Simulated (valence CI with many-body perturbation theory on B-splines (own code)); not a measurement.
Results of a calculation; reference values are marked as such.
Run record, Np12+

Level of theory: relativistic CI+MBPT: three valence electrons over a frozen Dirac-Fock core [Xe] 4f14 5d10, a basis of 8 s, 8 p, 9 d, 9 f, 6 g, 3 h, 2 i functions for each j, with the one-electron correlation potential Σ1 (screened to all orders), the two-electron term Σ2, the three-electron term Σ3, Breit, model QED; selected single and double excitations, second order for the rest, scaled by the run's own slope (own B-spline code, finite nucleus).

Command, and the settings that its task file holds:

```sh
python run_cv.py task.json out
```

```
atom Np  Z=93  mass_number=237  rms_radius_fm=5.7436
core [Xe] 4f14 5d10
valence 6s2 6p1
avg = 1
basis = L
breit = 1
cap = 40000
capref = 1200
cscale = 1
de = 0.0
dress = 0
eps = 2e-08
extrap = 1
h = 0.27
hh = 1
l2 = 3
lcore = 6
maxit = 60
n2 = 5
natural = 1
nlev = 60
nno = [5, 5, 6, 7, 5, 3, 2]
nroot = 26
nsp = [3, 3, 3, 2, 1, 0, 0]
pt2 = 1
qed = 1
rpa = 1
s1 = 1
s2 = 1
s3 = 1
screen = 1
tol = 2e-05
whole = 1
```

Roughly how long does this run take on one core of Intel(R) Xeon(R) Processor @ 2.30GHz, and how much memory?

3.2 min on 1 thread of Intel(R) Xeon(R) Processor @ 2.30GHz, on a shared host, peak memory 0.92 GiB.

Log. The first blocks belong to the next ion, which gives the ionisation energy. Fields: 2J, parity (1 odd), roots, reference size, generating configurations, candidates as configurations/state functions, variational space P, stored matrix elements, Davidson steps; e2 is the range of second-order energies in hartree. The first line gives the box (bohr), its intervals, the orbitals and the steps of their self-consistent field. Window is the range of levels sought, series limit the energy at which the first omitted orbital would enter, core excitation an estimate of the first excitation out of the core, left out the lowest levels not solved, and shifts from estimates the range by which levels moved from their first estimate, all in cm⁻¹.

```
rmax 12.1 intervals 62 orbitals 82 references ['6s2 6p', '5f 6s2', '6s 6p2', '5f 6s 6p', '6s2 6d'] scf 5 t 2.4
2J=0 par=0 roots 2 ref 15 generators 7 cand 333/333 P 310/310 nnz 0 it 0
2J=0 par=0 roots 2 ref 15 generators 10 cand 38/38 P 328/328 nnz 0 it 0
   second order: generators 16 cand 20/20 e2 -0.00000 -0.00000
reference levels 708, estimated 121, window 475456 1/cm; series limit 1026767, core excitation 796711
2J=1 par=1 roots 2 ref 26 generators 10 cand 5608/8870 P 2517/3635 nnz 1.6e+06 it 4
2J=1 par=1 roots 2 ref 26 generators 21 cand 8875/14356 P 3342/4891 nnz 2.7e+06 it 5
   second order: generators 37 cand 12362/19964 e2 -0.00003 -0.00001
2J=5 par=1 roots 3 ref 53 generators 15 cand 11931/35860 P 2618/5806 nnz 4.6e+06 it 5
2J=5 par=1 roots 3 ref 53 generators 28 cand 14087/42445 P 3792/8853 nnz 9.6e+06 it 6
   second order: generators 52 cand 19424/57780 e2 -0.00006 -0.00002
2J=7 par=1 roots 2 ref 51 generators 10 cand 9329/30108 P 2214/5040 nnz 3.8e+06 it 5
2J=7 par=1 roots 2 ref 51 generators 17 cand 12274/42349 P 3077/7279 nnz 7.2e+06 it 5
   second order: generators 32 cand 16288/56088 e2 -0.00006 -0.00002
2J=3 par=1 roots 2 ref 47 generators 11 cand 8181/19892 P 2087/4055 nnz 2.3e+06 it 4
2J=3 par=1 roots 2 ref 47 generators 22 cand 11874/27820 P 2863/5798 nnz 4.3e+06 it 5
   second order: generators 37 cand 15293/36322 e2 -0.00004 -0.00001
2J=1 par=0 roots 8 ref 53 generators 17 cand 8269/13117 P 3815/5833 nnz 4.2e+06 it 5
2J=1 par=0 roots 8 ref 53 generators 45 cand 11374/18517 P 5290/8212 nnz 7.5e+06 it 5
   second order: generators 90 cand 19120/30788 e2 -0.00004 -0.00001
2J=5 par=0 roots 14 ref 97 generators 13 cand 9107/27604 P 3317/8000 nnz 8.4e+06 it 10
2J=5 par=0 roots 14 ref 97 generators 38 cand 15833/48792 P 6456/17107 nnz 3.6e+07 it 8
   second order: generators 95 cand 22207/69046 e2 -0.00004 -0.00001
2J=7 par=0 roots 11 ref 85 generators 12 cand 10635/33836 P 3084/8000 nnz 9.2e+06 it 5
2J=7 par=0 roots 11 ref 85 generators 32 cand 14003/49509 P 5958/16957 nnz 3.8e+07 it 7
   second order: generators 78 cand 19735/68491 e2 -0.00005 -0.00001
2J=3 par=0 roots 12 ref 85 generators 16 cand 8121/19837 P 3741/8000 nnz 8.3e+06 it 7
2J=3 par=0 roots 12 ref 85 generators 44 cand 14682/36165 P 6089/13892 nnz 2.3e+07 it 7
   second order: generators 88 cand 19627/50053 e2 -0.00004 -0.00001
2J=9 par=0 roots 8 ref 65 generators 9 cand 10040/32352 P 3003/8000 nnz 9.9e+06 it 5
2J=9 par=0 roots 8 ref 65 generators 26 cand 10909/38176 P 5220/15103 nnz 3.3e+07 it 8
   second order: generators 67 cand 20421/71767 e2 -0.00005 -0.00001
2J=11 par=0 roots 4 ref 38 generators 3 cand 4111/12799 P 2426/6774 nnz 8.8e+06 it 4
2J=11 par=0 roots 4 ref 38 generators 14 cand 8867/28374 P 3579/10579 nnz 1.9e+07 it 6
   second order: generators 34 cand 13662/46361 e2 -0.00003 -0.00002
2J=13 par=0 roots 2 ref 20 generators 2 cand 2269/7114 P 1646/4131 nnz 4.2e+06 it 4
2J=13 par=0 roots 2 ref 20 generators 7 cand 7157/21859 P 2460/6629 nnz 9.3e+06 it 5
   second order: generators 21 cand 10865/34608 e2 -0.00004 -0.00002
left out: unestimated 687460, estimated 572772, shifts from estimates -7 to 66
operators 11.1
```

The Davidson iterations converged.

No measured spectrum was set against this ion. As an estimate, levels hold to about 250 cm⁻¹ or 0.2 % of their energy and the worst to 1 %, as in measured heavy ions of charge 2 to 7; those with d or f electrons hold less well. Core correlation moves these levels by up to 15000 cm⁻¹, and in measured spectra 5 to 20 % of such shifts remained as error; rates that hang on mixing are uncertain with them.

* Valence energy: -25.27148 hartree
* Ionisation energy: 196.9 eV (NIST: 196 ± 3 eV (theoretical))
* Reference configurations for the orbitals: 6s2 6p, 5f 6s2, 6s 6p2, 5f 6s 6p, 6s2 6d
* Radial orbitals: 82
* Box radius: 12.06 bohr
* Largest variational space: 17107
* Lowest levels: (6s^2 6p1/2) J=1/2 0.000, (5f5/2 6s^2) J=5/2 14.412, (5f7/2 6s^2) J=7/2 15.713, (6s^2 6p3/2) J=3/2 16.049, (6s 6p1/2^2) J=1/2 22.995, (5f5/2 6s 6p1/2) J=5/2 [a] 34.452, (5f5/2 6s 6p1/2) J=7/2 35.764, (6s 6p1/2 6p3/2) J=3/2 [a] 35.887, (5f5/2 6s 6p1/2) J=5/2 [b] 36.350, (5f5/2 6s 6p1/2) J=3/2 36.444, (5f7/2 6s 6p1/2) J=7/2 [a] 36.497, (5f7/2 6s 6p1/2) J=9/2 37.643, (5f7/2 6s 6p1/2) J=5/2 [a] 37.935, (5f7/2 6s 6p1/2) J=7/2 [b] 38.721 eV

Levels are named by their leading jj configuration (3d3/2^4 stands for four electrons in 3d with j = 3/2), which in mixed levels can hold well under half, so a name can repeat and another be missing. Letters in brackets count levels of one name in rising energy.
